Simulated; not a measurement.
The numbers below are computed, except where a source is named.
Exchange energies: the exact (Fock) value of the Kohn-Sham orbitals and density-functional approximations, as 100 (|E| - |E exact|)/|E exact|, negative where the magnitude is too small. Species: Ra+ [Rn] 7s1; K15+ [He] 2s2; Ca [Ar] 4s2; Mg2+ [Ne]; No [Rn] 5f14 7s2. Level of theory: non-relativistic Kohn-Sham, exchange-only PBE, spin-polarised, spherical densities, point nucleus (a radial shooting solver on a logarithmic mesh with Libxc functionals). Every spin shell is full or empty, so the densities are truly spherical. Functionals are evaluated on that one density, not self-consistently.

| functional | Ra+ | K15+ | Ca | Mg2+ | No |
|---|---|---|---|---|---|
| exact (hartree) | -401.166 | -14.9591 | -35.1658 | -15.6185 | -511.644 |
| LDA | -3.69 | -12.47 | -7.36 | -8.66 | -3.36 |
| B88 | +0.02 | -0.10 | +0.02 | +0.08 | +0.10 |
| PBE | -0.38 | -0.90 | -0.48 | -0.53 | -0.29 |
| revPBE | -0.30 | +0.26 | -0.14 | +0.02 | -0.22 |
| PW86 | -0.46 | +0.76 | +0.46 | +0.65 | -0.42 |
| OPTX | +1.95 | -0.01 | +0.16 | +0.06 | +2.22 |
| SOGGA | -1.78 | -5.26 | -3.28 | -3.76 | -1.59 |
| B86b | -0.05 | -0.04 | +0.11 | +0.15 | +0.02 |
| APBE | +0.19 | +0.65 | +0.60 | +0.69 | +0.24 |
| TASK | -1.79 | -3.36 | -3.08 | -2.50 | -1.63 |

Timing: 5 timed runs behind this needed 0.11 to 0.51 s of wall time each (median 0.22 s), on one thread (processor not recorded).
